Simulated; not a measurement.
A nudged elastic band was laid between two geometries of C₂H₈GeO (12 atoms, charge 0, multiplicity 1).

These are results of RKS PBE/def2-SVP, not measurements.

* movable images: 5
* climbing image: yes
* spring: 5.0 eV/Å²
* optimiser: quadratic models (default)
* start path: through a guess of the saddle point
* force threshold: 0.05 eV/Å
* iteration limit: 60
* end points: relaxed

Image 0:

```xyz
12
Properties=species:S:1:pos:R:3
Ge 0.022 -0.053 0.186
H -0.022 -0.168 1.746
O 1.744 0.137 -0.351
H 2.293 -0.595 -0.018
C -0.839 1.587 -0.441
H -1.918 1.584 -0.187
H -0.366 2.472 0.027
H -0.732 1.669 -1.540
C -0.772 -1.660 -0.627
H -1.829 -1.767 -0.307
H -0.743 -1.582 -1.733
H -0.226 -2.575 -0.324
```

Image 6:

```xyz
12
Properties=species:S:1:pos:R:3
Ge -0.907 0.065 0.729
H 1.572 -0.554 1.577
O 1.382 -0.053 0.759
H 1.576 -0.683 0.034
C -0.842 1.551 -0.644
H -1.851 1.625 -1.106
H -0.619 2.531 -0.176
H -0.114 1.365 -1.461
C -0.870 -1.473 -0.616
H -0.639 -2.450 -0.142
H -1.893 -1.565 -1.044
H -0.184 -1.311 -1.479
```

**Question.** What changes between the two ends?

**Answer.** Bonds broken: Ge1–H2. Bonds formed: H2–O3.

**Question.** What energy profile does the band end with?

**Answer.** The run converged. The highest image is number 4 of 0 to 6, 51.1 kcal/mol above the first end and 21.1 kcal/mol above the last; the last end lies 30.0 kcal/mol above the first. Neighbouring images differ by up to 2.2 eV, so the band resolves the path poorly. A vibrational analysis at the climbing image gives one clearly imaginary mode, 1136i cm⁻¹: a first-order saddle point. The orbitals stay closed-shell, which can raise the energy where a bond breaks towards radicals; this wasn't checked here.

```csv
image,path coordinate (Å),energy (kcal/mol),Ge1–H2 (Å),H2–O3 (Å)
0,0.00,0.0,1.56,2.76
1,1.25,0.7,1.56,2.75
2,2.50,0.6,1.56,2.76
3,3.76,1.0,1.56,2.65
4,5.01,51.1,1.64,1.41
5,5.85,31.1,2.44,0.98
6,6.70,30.0,2.69,0.98
```

**Question.** What is the geometry of the highest image?

**Answer.** 
```xyz
12
Properties=species:S:1:pos:R:3
Ge -0.446 -0.005 0.472
H 0.769 -0.018 1.574
O 1.636 0.008 0.458
H 1.910 -0.934 0.438
C -0.810 1.586 -0.646
H -1.896 1.672 -0.853
H -0.470 2.508 -0.138
H -0.268 1.479 -1.608
C -0.885 -1.587 -0.648
H -0.608 -2.534 -0.144
H -1.974 -1.612 -0.857
H -0.346 -1.513 -1.616
```

The band took 15 iterations and roughly 4 core-minutes.

Time of the run: 61 s on 4 threads of Intel(R) Xeon(R) Platinum 8488C (Sapphire Rapids) (shared host), peak memory 0.19 GiB.
